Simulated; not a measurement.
Results of a calculation; reference values are marked as such.
Problem. Lr III, 101 electrons, occupied as [Rn] 5f14 7s1 (the NIST ground configuration). Level of theory: non-relativistic Kohn-Sham, revPBE, spin-polarised, spherical densities, point nucleus; open shells are filled with parallel spins first (spin-orbit coupling, left out, can overturn this in heavy ions); relativity is left out, which matters for an element this heavy (a radial shooting solver on a logarithmic mesh with Libxc functionals). Some entries of the table are withheld. Estimate them.

orbital  occ.  eigenvalue (Ry)  <1/r> (bohr^-1)  <r^2> (bohr^2)
1s up       1        -9336.298            102.4       0.0002874
1s down     1        -9336.298            102.4       0.0002874
2s up       1        -1657.257            24.41        0.004375
2s down     1        -1657.256            24.41        0.004375
2p up       3        -1609.553            24.46        0.003203
2p down     3        -1609.553            24.46        0.003203
3s up       1        -433.6717            9.711         0.02591
3s down     1        -433.6715            9.711         0.02591
3p up       3        -409.7440            9.683         0.02350
3p down     3        -409.7438            9.683         0.02350
3d up       5        -365.0513            9.648         0.01759
3d down     5        -365.0511            9.648         0.01759
4s up       1        -116.3257            4.500          0.1119
4s down     1        -116.3252            4.500          0.1119
4p up       3        -104.8291            4.431          0.1110
4p down     3        -104.8285            4.431          0.1110
4d up       5        -83.27862            4.297          0.1071
4d down     5        -83.27813            4.297          0.1070
4f up       7        -53.05771            4.099         0.09433
4f down     7        -53.05728            4.099         0.09433
5s up       1        -26.42229            2.159          0.4469
5s down     1        -26.42150            2.159          0.4469
5p up       3        -21.64925            2.071          0.4784
5p down     3        -21.64839            2.071          0.4784
5d up       5        -13.12178            1.876          0.5669
5d down     5        -13.12063            1.876          0.5668
6s up       1              (1)           0.8960             (2)
6s down     1              (3)           0.8971             (4)
6p up       3         -3.14358           0.7944           2.898
6p down     3         -3.13316           0.7967           2.876
5f up       7         -2.85921            1.427           1.012
5f down     7         -2.85657            1.428           1.010
7s up       1         -1.14201           0.3504           13.89
7s down     0         -1.07823           0.3575           13.34

Solution. 
(1) 6s up eigenvalue (Ry): -4.46747
(2) 6s up <r^2> (bohr^2): 2.298
(3) 6s down eigenvalue (Ry): -4.46072
(4) 6s down <r^2> (bohr^2): 2.290

The calculation behind this needed 0.37 s of wall time on one thread of Arm Neoverse N1. The host was shared with other jobs.
